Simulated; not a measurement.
The numbers below are computed, except where a source is named.
Species: V V. Configuration: [Ne] 3s1 3p6 3d1 4d1 (not the ground configuration). Code: a radial shooting solver on a logarithmic mesh with Libxc functionals. Model: scalar-relativistic Kohn-Sham, PBEsol, spin-polarised, spherical densities, point nucleus; open shells are filled with parallel spins first.

Normalised radial functions P(r) = r R(r), r in bohr:

r	2p up	2p down	3s up
0.003701	0.0054	0.0054	0.0894
0.005521	0.0115	0.0115	0.1270
0.008237	0.0244	0.0244	0.1764
0.01219	0.0504	0.0504	0.2355
0.01819	0.1036	0.1037	0.2997
0.02713	0.2067	0.2069	0.3488
0.04047	0.3941	0.3945	0.3449
0.0599	0.6949	0.6956	0.2370
0.08936	1.1262	1.1273	-0.0215
0.1333	1.5911	1.5924	-0.3847
0.1973	1.8507	1.8518	-0.6284
0.2943	1.6527	1.6532	-0.4254
0.4391	1.0132	1.0121	0.3206
0.655	0.3680	0.3656	1.0655
0.9694	0.0664	0.0656	1.0891
1.446	0.0040	0.0039	0.5238
2.157	0.0001	0.0001	0.1058
3.193	0.0000	0.0000	0.0074
4.763	0.0000	0.0000	0.0001
7.106	0.0000	0.0000	0.0000

2p up: eigenvalue -575.89 eV, 0 radial nodes, <r> = 0.274 bohr, 90 % of the charge inside 0.450 bohr. 2p down: eigenvalue -574.85 eV, 0 radial nodes, <r> = 0.274 bohr, 90 % of the charge inside 0.450 bohr. 3s up: eigenvalue -136.26 eV, 2 radial nodes at r = 0.0870, 0.378 bohr, <r> = 0.905 bohr, 90 % of the charge inside 1.34 bohr.

Cost: the run behind this took 0.19 s of wall time on one thread of Arm Neoverse N1. The host was shared with other jobs, which can slow a run.
